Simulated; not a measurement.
The seaborgium ion Sg+ inside a hard spherical wall (all orbitals vanish at R), configuration held at [Rn] 5f14 6d3 7s2 and not refilled when levels cross. Method: scalar-relativistic Kohn-Sham, PBE, spin-polarised, spherical densities, point nucleus; open shells are filled with parallel spins first (spin-orbit coupling, left out, can overturn this in heavy ions); computed with a radial shooting solver on a logarithmic mesh with Libxc functionals. Eigenvalues in eV for spin up, with the zero of energy where the potential of the charges vanishes at infinity; a dash marks a level that is unbound or too diffuse for the functional's potential to be trusted. A positive occupied level is held by the wall or, in an anion where self-interaction has pushed it up, behind a barrier. The pressure on the wall is -dE/dV.

\begin{tabular}{lrrrrrrrrr}
R (bohr) & E (hartree) & kinetic (hartree) & e(6p) & e(5f) & e(7s) & e(6d) & e(7p, empty) & e(7d, empty) & pressure (GPa) \\ \hline
free & -40534.0038 & 51909.213 & -49.829 & -38.864 & -14.866 & -12.525 & -7.146 & - & 0 \\
20 & -40534.0038 & 51909.214 & -49.829 & -38.864 & -14.866 & -12.525 & -7.146 & - & < 0.0001 \\
15 & -40534.0038 & 51909.213 & -49.829 & -38.864 & -14.866 & -12.525 & -7.146 & - & < 0.0001 \\
12 & -40534.0037 & 51909.213 & -49.828 & -38.864 & -14.866 & -12.525 & -7.144 & -2.011 & < 0.0001 \\
8 & -40534.0031 & 51909.223 & -49.792 & -38.826 & -14.837 & -12.492 & -6.975 & -0.291 & 0.0430 \\
7 & -40534.0000 & 51909.258 & -49.680 & -38.709 & -14.741 & -12.393 & -6.636 & 1.299 & 0.291 \\
6 & -40533.9850 & 51909.394 & -49.294 & -38.302 & -14.383 & -12.047 & -5.666 & 4.459 & 1.94 \\
4 & -40533.5686 & 51911.822 & -45.055 & -33.611 & -8.468 & -7.601 & 5.862 & 27.656 & 101 \\
3.5 & -40533.0215 & 51914.520 & -41.963 & -30.052 & -2.310 & -3.694 & 16.402 & 44.606 & 314 \\
3 & -40531.6482 & 51920.952 & -36.405 & -23.664 & 11.051 & 4.069 & 37.469 & 75.045 & 1120 \\
1.5 & -40455.0145 & 52213.962 & 124.86 & 100.42 & 410.61 & 223.15 & 529.17 & 644.99 & 254000 \\
\end{tabular}

Time and hardware: 11 timed runs behind this took 0.39 to 0.47 s of wall time each (median 0.44 s), on one thread (processor not recorded).
